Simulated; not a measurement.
Start from `BB[SiH2]C` and change one atom or group to get `CB[SiH2]C`.

PBE0-D4/def2-TZVP geometries, multiplicity 1. Each molecule was computed in one conformer, which needn't be the lowest.

| property | `BB[SiH2]C` |
| --- | --- |
| LUMO energy (PBE0/def2-TZVPP) / eV | -2.02 |
| HOMO energy (PBE0/def2-TZVPP) / eV | -7.68 |
| LUMO energy (PBE/def2-TZVPP) / eV | -2.98 |
| HOMO–LUMO gap (PBE0/def2-TZVPP) / eV | 5.66 |
| LUMO energy (B3LYP/def2-TZVPP) / eV | -2.20 |
| HOMO–LUMO gap (B3LYP/def2-TZVPP) / eV | 5.30 |

Task: What does the change do to each property? (Best estimate.)

Result: the program gave:
```csv
property,`CB[SiH2]C`,shift
LUMO energy (PBE0/def2-TZVPP) / eV,-1.67,0.35
HOMO energy (PBE0/def2-TZVPP) / eV,-7.61,0.07
LUMO energy (PBE/def2-TZVPP) / eV,-2.65,0.33
HOMO–LUMO gap (PBE0/def2-TZVPP) / eV,5.93,0.27
LUMO energy (B3LYP/def2-TZVPP) / eV,-1.87,0.33
HOMO–LUMO gap (B3LYP/def2-TZVPP) / eV,5.57,0.27
```

With PBE0 the HOMO rises by 0.07 eV and the LUMO rises by 0.35 eV, so the gap widens by about 0.28 eV. PBE moves the HOMO by 0.11 eV and ωB97M-V by 0.06 eV.

B3LYP here is the variant with VWN-RPA as its local correlation; programs differ in this.

Positive LUMOs are unbound, so they and the gaps depend on the basis.

Wall-clock times of runs on species here (12 to 13 atoms): PBE0-D4/def2-TZVPP single point (2 runs), 2 to 4.3 s each on 2 to 4 threads; PBE0-D4/def2-TZVP vibrational analysis, 3.5 min on 2 threads. They ran on Arm Neoverse V1 or Arm Neoverse V2. The hosts were shared, and the program was a development build.
